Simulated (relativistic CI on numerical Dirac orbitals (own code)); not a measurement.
## Db4+ (6d) in a crystal field

Calculated by Dirac-Coulomb-Breit CI, orbitals from a KLI potential per configuration, model QED, valence Slater integrals scaled by 0.9, one configuration in a parametric crystal field (own radial code).

Field parameters in Wybourne normalisation: D3d B²₀ = −7Dσ, B⁴₀ = −14Dq − 21Dτ, B⁴₃ = −14√(10/7) Dq. The field is a parameter set, without covalency.

S is read from ⟨S²⟩ = S(S + 1).

Levels (cm⁻¹, degeneracy): 0 (2), 1287 (2), 8307 (2), 27360 (2), 28124 (2).

Which field gives this pattern?
A. D3d, 10Dq = 24900, Dσ = 1000, Dτ = -170 cm⁻¹
B. D3d, 10Dq = 24900, Dσ = -1030, Dτ = -240 cm⁻¹
C. D3d, 10Dq = 43800, Dσ = -190, Dτ = -70 cm⁻¹
D. D3d, 10Dq = 23350, Dσ = 800, Dτ = -220 cm⁻¹

D. D3d, 10Dq = 23350, Dσ = 800, Dτ = -220 cm⁻¹, ground level with S = 0.50.
